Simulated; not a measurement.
Q: These are the eigenvalues of the occupied orbitals of an atom or ion with whole-number occupations (eV). Calculated with a radial shooting solver on a logarithmic mesh with Libxc functionals: non-relativistic Kohn-Sham, TPSS, spin-polarised, spherical densities, point nucleus; meta-GGA in the generalised Kohn-Sham scheme.

| orbital | eigenvalue |
|---|---|
| 1s down | -94274.50 |
| 1s up | -94274.49 |
| 2s up | -18371.09 |
| 2s down | -18369.45 |
| 2p up | -17835.15 |
| 2p down | -17833.92 |
| 3s up | -6419.160 |
| 3s down | -6418.513 |
| 3p up | -6169.301 |
| 3p down | -6168.554 |
| 3d up | -5713.952 |
| 3d down | -5712.593 |
| 4s up | -3117.544 |
| 4s down | -3113.400 |
| 4p up | -3003.748 |
| 4p down | -2999.535 |
| 4d up | -2803.728 |

Which element is it, and in what charge state? The configuration may be excited. Open shells, if any, are filled with parallel spins first.

A: Z = 88, radium, charge +51: Ra51+ in [Kr] 4d1. The list shows which subshells hold electrons but not how many an open one holds; the 1s level, -3464.5 hartree, gives Z - s = 83.2 by -(Z - s)^2/2, which with screening narrows Z to a few neighbours, and the depths of the outer levels then fix element, charge and occupations together.

The calculation behind this took 0.15 s (wall time) on one thread (processor not recorded).
